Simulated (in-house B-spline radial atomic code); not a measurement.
Atomic self-consistent-field run: the polonium ion Po³⁺ (with a hole in an inner shell). Level of theory: Dirac-Kohn-Sham PBE, spherical fractional occupations, Fermi nucleus of rms radius 5.5628 fm; calculated with a B-spline radial code for spherical atoms.

In the input, a minus or plus after the letter marks the j = l - 1/2 or j = l + 1/2 subshell.

Command:
```bash
python run_scf.py task.json out
```
Settings (nuclear radius in fm, mass in u):
```
Z                84
configuration    1s2 2s2 2p6 3s2 3p6 3d-4 3d+5 4s2 4p6 4d10 4f14 5s2 5p6 5d10 6s2 6p2
hamiltonian      dirac
method           pbe,pbe
spin_polarised   False
nucleus          fermi
rms_radius       5.5628
atomic_mass      208.98243
speed_of_light   137.035999084
```

Output (hartree, bohr):
```
 radial grid: 77 intervals, B-splines of order 8, outer radius 51.8919 bohr

 iter        energy (Eh)    residual
    1      -22138.057814    9.75e-01
    2      -22139.261644    2.20e-01
    3      -22140.511547    2.45e-02
    4      -22140.526416    1.03e-02
    5      -22140.527797    2.68e-03
    6      -22140.528004    7.30e-04
    7      -22140.528017    1.19e-04
    8      -22140.528017    2.76e-05
    9      -22140.528017    6.92e-07

 total energy                    -22140.52802
 kinetic                           26002.4075
 electron-nucleus                 -56054.3611
 Hartree                            8313.5576
 exchange-correlation               -402.1320

 first-order corrections (not in the total)
   Gaunt                            30.0778
   retardation                      -3.1823
   frequency dependence             -0.6284
   self-energy                      23.1689
   Uehling                          -5.0771
   Wichmann-Kroll                    0.2413
   recoil                            0.0347

 orbital      occ     eigenvalue          <r>       <r^2>       <1/r>     <1/r^3>     <1/r^2>       r_max    small
 1s1/2      2.000     -3423.8332    0.0155422 0.000335759     105.134           -     28378.4     0.00948  1.03e-01
 2s1/2      2.000      -621.3657    0.0646603  0.00501619     26.1227           -     4192.81     0.05548  2.39e-02
 2p1/2      2.000      -597.8204    0.0528978  0.00351437     26.0847           -     1326.93     0.04041  2.41e-02
 2p3/2      4.000      -507.5206     0.062055  0.00468969     20.5287     25507.6     577.198     0.04835  2.10e-02
 3s1/2      2.000      -153.2155     0.167582   0.0322738     9.61027           -     978.426      0.1558  8.15e-03
 3p1/2      2.000      -142.5861     0.158081    0.029212     9.52535           -     317.832      0.1449  8.10e-03
 3p3/2      4.000      -122.1107       0.1746   0.0354108     8.06494     6148.06     140.446      0.1608  7.22e-03
 3d3/2      4.000      -104.7779     0.151215   0.0268182      7.9666     1083.39     79.6828      0.1244  7.11e-03
 3d5/2      5.000      -100.4347     0.156192   0.0284847     7.64715     874.817     72.0464      0.1287  6.87e-03
 4s1/2      2.000       -37.0008     0.367273    0.152393      4.1101           -     259.592      0.3481  2.87e-03
 4p1/2      2.000       -32.3027     0.367167    0.153525     4.00528           -     83.1957      0.3448  2.77e-03
 4p3/2      4.000       -27.1643     0.401424    0.183105     3.49806     1552.83      37.017      0.3765  2.43e-03
 4d3/2      4.000       -19.5098     0.402229    0.186721     3.31447     251.834     19.9175      0.3656  2.23e-03
 4d5/2      6.000       -18.5398     0.412985    0.196616     3.20166     198.419       17.99       0.375  2.14e-03
 4f5/2      6.000        -8.5347     0.413574    0.202876     2.91111     46.5686     10.3894       0.325  1.82e-03
 4f7/2      8.000        -8.2965     0.419334    0.208466     2.86773     44.0218     10.0555      0.3293  1.78e-03
 5s1/2      2.000        -7.8076     0.797402    0.711636      1.7503           -     59.7453      0.7449  8.20e-04
 5p1/2      2.000        -6.1195     0.842233     0.79798     1.63562           -      17.933       0.775  7.34e-04
 5p3/2      4.000        -5.0695     0.925333    0.963127     1.44993     313.652     8.03925      0.8477  6.23e-04
 5d3/2      4.000        -2.6446      1.09668     1.37579     1.20042     37.6175     3.45646      0.9522  4.44e-04
 5d5/2      6.000        -2.5028      1.13065     1.46279     1.15926     29.0949     3.10523       0.979  4.20e-04
 6s1/2      2.000        -1.7149       1.8662     3.88623    0.697026           -     10.3332       1.694  1.69e-04
 6p1/2      0.667        -1.2911      2.11963     5.03049    0.606837           -     2.71035       1.896  1.30e-04
 6p3/2      1.333        -1.1422      2.32968     6.06708    0.545369     44.3644     1.25912       2.091  1.09e-04

 Slater integrals (Eh)
   F0(3d3/2,3d3/2)               5.991082
   F2(3d3/2,3d3/2)               3.031936
   F0(3d3/2,3d5/2)               5.892399
   F2(3d3/2,3d5/2)               2.995035
   G2(3d3/2,3d5/2)               2.924038
   G4(3d3/2,3d5/2)               1.882521
   F0(3d3/2,6p1/2)               0.580996
   G1(3d3/2,6p1/2)               0.006566
   F0(3d3/2,6p3/2)               0.528225
   F2(3d3/2,6p3/2)               0.022066
   G1(3d3/2,6p3/2)               0.005574
   G3(3d3/2,6p3/2)               0.005769
   F0(3d5/2,3d5/2)               5.799982
   F2(3d5/2,3d5/2)               2.965340
   F4(3d5/2,3d5/2)               1.910070
   F0(3d5/2,6p1/2)               0.580491
   G3(3d5/2,6p1/2)               0.006937
   F0(3d5/2,6p3/2)               0.527812
   F2(3d5/2,6p3/2)               0.022668
   G1(3d5/2,6p3/2)               0.005569
   G3(3d5/2,6p3/2)               0.005875
   F0(6p1/2,6p1/2)               0.424535
   F0(6p1/2,6p3/2)               0.403478
   G2(6p1/2,6p3/2)               0.214955
   (list cut)
```

Time taken, with all properties: 1.4 s on 1 thread of Arm Neoverse V1, on a shared host.

For the Dirac Hamiltonian the kinetic term is c α·p + (β - 1)c².
